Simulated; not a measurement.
Two structures of CH10N2Si, closed shell, reached by relaxing down either side of one saddle point (PBE0-D4/def2-TZVP). Energies are electronic, without zero-point energy. Basis: def2-TZVPP and def2-QZVPP; cores frozen in the correlated methods. Extrapolation: Hartree–Fock as exp(−7.88 √X), correlation as X^−2.97. First:

```xyz
14
angstrom
Si -1.6482 1.0404 -0.5519
N -0.6081 -0.3001 -0.2620
C 0.4006 -0.7137 -1.2216
H -2.5505 0.9006 -1.7355
H -0.8020 2.2405 -0.7884
H -2.4913 1.2181 0.6584
H 0.9374 -0.1160 1.4115
N 1.7125 -0.4875 1.9550
H -0.9986 -1.0775 0.2494
H -0.0025 -1.3026 -2.0551
H 1.1775 -1.3005 -0.7252
H 0.8810 0.1718 -1.6467
H 1.4769 -0.3773 2.9335
H 2.5153 0.1038 1.7784
```

Second:

```tsv
atom	x (Å)	y (Å)	z (Å)
Si1	-1.0144	1.9093	0.9025
N2	0.4155	-1.7324	-0.1927
C3	0.5969	-1.1989	-1.5366
H4	-1.3854	1.6888	-0.5224
H5	-0.7170	3.3505	1.1253
H6	-2.2328	1.5968	1.7143
H7	1.1731	-2.3586	0.0487
N8	0.3861	0.9832	1.2317
H9	-0.4394	-2.2709	-0.1328
H10	-0.2318	-0.5291	-1.7730
H11	0.6592	-1.9584	-2.3263
H12	1.5084	-0.5992	-1.5648
H13	0.8662	1.1059	2.1086
H14	0.4155	0.0130	0.9172
```

Which bonds change from the first to the second?

CH₇NSi ([CH3][NH][SiH3]) + NH₃ → SiNH₅ ([NH2][SiH3]) + CH₅N ([CH3][NH2]); bonds formed: Si1–N8, N2–H7; bonds broken: Si1–N2, H7–N8.

Give the saddle point's structure and its height above each. (An estimate is asked for; the value comes from the calculation.)

The calculation gives: 138.8 kJ/mol above the first and 143.9 kJ/mol above the second (CCSD(T) at an estimated basis limit (MP2 extrapolated from triple and quadruple zeta, plus CCSD(T) − MP2 in triple zeta)).
```
14
angstrom
Si -0.8196 0.8088 0.4150
N -0.0548 -0.8040 -0.2469
C 0.3976 -0.7771 -1.6312
H -1.8628 0.8185 -0.7106
H -0.1344 2.0824 0.0329
H -1.7781 0.7365 1.5612
H 0.6993 -0.5765 0.6899
N 0.7151 0.3869 1.6552
H -0.6779 -1.5890 -0.0878
H -0.4154 -0.4899 -2.3051
H 0.7911 -1.7482 -1.9381
H 1.1950 -0.0381 -1.7326
H 1.4610 1.0693 1.6942
H 0.4838 0.1204 2.6039
```

The T1 diagnostic stays at or below 0.010.

Labels in which every atom is bracketed show which atoms are joined, not bond orders.

For scale, one of the runs: CCSD(T)/def2-TZVPP, 275 basis functions, launched by `dft run in.yaml --threads 8 --pin off --events-out ev --progress --plain --max-ram 19148MiB`. Hardware: 8 CPU threads of an Intel Xeon Platinum 8488C, shared host. Wall time 56 s; peak host memory 7.5 GiB.
